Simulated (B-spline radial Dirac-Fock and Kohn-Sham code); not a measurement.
**Scattering functions of Rh³⁺**

System: rhodium as Rh³⁺ in the configuration [Kr] 4d4 5s2 (an excited configuration).

Method: Dirac-Fock densities. Computed with an atomic code on a B-spline grid. f₀ is the Fourier transform of the spherical electron density, S the Waller-Hartree incoherent function, and s = sin θ/λ. The electron scattering factor follows from the Mott-Bethe formula f_e = 0.023934 Å⁻¹·(Z − f₀)/s².

| s (Å⁻¹) | f₀ | S | f_e (Å) |
| --- | --- | --- | --- |
| 0 | 42.000 | 0.000 | – |
| 0.05 | 41.401 | 0.787 | 34.451 |
| 0.1 | 39.780 | 2.608 | 12.494 |
| 0.15 | 37.540 | 4.586 | 7.935 |
| 0.2 | 35.089 | 6.392 | 5.930 |
| 0.25 | 32.687 | 8.086 | 4.715 |
| 0.3 | 30.447 | 9.711 | 3.870 |
| 0.35 | 28.401 | 11.240 | 3.243 |
| 0.4 | 26.549 | 12.666 | 2.760 |
| 0.45 | 24.889 | 14.008 | 2.377 |
| 0.5 | 23.410 | 15.283 | 2.067 |
| 0.6 | 20.939 | 17.626 | 1.600 |
| 0.7 | 18.963 | 19.634 | 1.272 |
| 0.8 | 17.295 | 21.318 | 1.036 |
| 0.9 | 15.796 | 22.760 | 0.863 |
| 1 | 14.397 | 24.044 | 0.732 |
| 1.1 | 13.080 | 25.219 | 0.631 |
| 1.2 | 11.855 | 26.309 | 0.551 |
| 1.4 | 9.750 | 28.263 | 0.430 |
| 1.6 | 8.159 | 29.942 | 0.344 |
| 1.8 | 7.036 | 31.374 | 0.280 |
| 2 | 6.267 | 32.589 | 0.232 |
| 2.5 | 5.146 | 34.899 | 0.153 |
| 3 | 4.362 | 36.520 | 0.108 |
| 3.5 | 3.626 | 37.705 | 0.081 |
| 4 | 2.966 | 38.575 | 0.063 |
| 5 | 2.021 | 39.675 | 0.041 |
| 6 | 1.520 | 40.298 | 0.029 |

f₀ starts at the number of electrons, 42, and has fallen to half at s ≈ 0.60 Å⁻¹. The sum of ⟨r²⟩ over the electrons is 33.36 bohr². For an ion f_e diverges as s goes to zero, because of the net charge.
